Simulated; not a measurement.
Starting geometry of a relaxation: B2Cl4, start arrangement: three ligands on one centre, atom B1.

```xyz
6

B     -0.2697     0.0000    -0.3969
B     -0.2697     0.0000     1.2831
Cl     1.4781     0.0000    -1.0331
Cl    -1.1436     1.5137    -1.0331
Cl    -1.1436    -1.5137    -1.0331
Cl     1.3485     0.0000     2.2131
```
Charge 0, spin multiplicity 1.

Question: What does the optimisation end at, by B3LYP (VWN5)-D3(BJ)/def2-TZVP, restricted?

Answer: After 13 energy evaluations the energy has fallen by 82.1 kcal/mol and the atoms rearrange to a network that is three-dimensional, 5 bonds (2 B with 3 neighbours, 4 Cl with 1 neighbour), SMILES ClB(Cl)B(Cl)Cl. Against the start: No longer counted as bonds: B1–Cl3 (1.86 → 2.97 Å). Newly counted as bonds: B2–Cl3 (2.90 → 1.75 Å). The end point (D2d): minimum.

Final geometry:
```xyz
6

B     -0.7339     0.0000    -0.4081
B      0.7338     0.0000     0.4083
Cl     2.2363     0.0000    -0.4886
Cl    -1.5005     1.5140    -0.8348
Cl    -1.5005    -1.5140    -0.8348
Cl     0.7648     0.0000     2.1579
```

Bonds are judged by distance (1.2 times the sum of covalent radii, 1.32 for bridging hydrogen, 1.5 where pieces are held stiffly; atoms across a flat four-ring of two O, N, S or halogen bridges, and doubly bridged s-block atoms, are not joined).

The first relaxation and Hessian took roughly 8 core-minutes.
